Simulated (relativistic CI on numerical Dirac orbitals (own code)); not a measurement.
**Fr28+: q coefficients and field-shift factors**

Computed by Dirac-Coulomb-Breit CI, separate exchange-only KLI orbitals for each configuration, derivatives by finite differences, unscaled Slater integrals, QED left out (own radial code, finite nucleus).

Configuration list (outside the closed core [Ar] 3d10 4s2): 4p6.4d10.4f13, 4p6.4d10.4f12.5s, 4p6.4d10.4f11.5s2, 4p6.4d9.4f14, 4p6.4d10.4f12.5p, 4p6.4d10.4f12.5d, 4p5.4d10.4f14, 4p6.4d9.4f12.5s2. Levels of other configurations are missing.

With x = (α/α₀)² − 1 an excitation energy changes as ω = ω₀ + qx; K = 2q/ω₀ is the relative enhancement. Terms are leading LS components, so labels can repeat. The field-shift factor is F = δν/δ⟨r²⟩ for the transition from the lowest level.

Lowest level 4p6.4d10.4f13 2F°_7/2.

```tsv
Level	ω₀ (cm⁻¹)	q (cm⁻¹)	K	F (GHz/fm²)
4p6.4d10.4f13 2F°_5/2	63169	58300	1.85	5.27
4p6.4d10.4f12.5s 4H_13/2	869294	-936400	-2.15	2140
4p6.4d10.4f12.5s 2H_11/2	880894	-931600	-2.12	2130
4p6.4d10.4f12.5s 4F_9/2	884509	-937500	-2.12	2140
4p6.4d10.4f12.5s 2G_7/2	891710	-934300	-2.1	2130
4p6.4d10.4f12.5s 2D_3/2	925471	-926400	-2	2140
4p6.4d10.4f12.5s 2D_5/2	925763	-929700	-2.01	2140
4p6.4d10.4f12.5s 4H_9/2	933891	-877200	-1.88	2140
4p6.4d10.4f12.5s 4H_11/2	934878	-878200	-1.88	2140
4p6.4d10.4f12.5s 4F_7/2	945282	-877400	-1.86	2150
4p6.4d10.4f12.5s 2G_9/2	949527	-876500	-1.85	2140
4p6.4d10.4f12.5s 4F_5/2	954059	-878500	-1.84	2140
4p6.4d10.4f12.5s 2F_7/2	955194	-874500	-1.83	2140
4p6.4d10.4f12.5s 4P_1/2	986999	-920000	-1.86	2140
4p6.4d10.4f12.5s 4P_5/2	987758	-875600	-1.77	2140
4p6.4d10.4f12.5s 4F_3/2	989882	-875300	-1.77	2140
4p6.4d10.4f12.5s 2I_13/2	1000561	-882000	-1.76	2140
4p6.4d10.4f12.5s 2I_11/2	1001316	-881000	-1.76	2140
4p6.4d10.4f12.5s 4H_7/2	1002607	-821400	-1.64	2150
4p6.4d10.4f12.5s 2H_9/2	1008857	-817500	-1.62	2140
4p6.4d10.4f12.5s 4P_3/2	1012205	-875300	-1.73	2140
4p6.4d10.4f12.5s 2P_1/2	1022288	-875900	-1.71	2140
4p6.4d10.4f12.5s 2D_5/2	1045976	-823300	-1.57	2150
```

At this charge energies of transitions that change n are usually good to better than 1 %, and those within a shell (Δn = 0) to a few per cent.
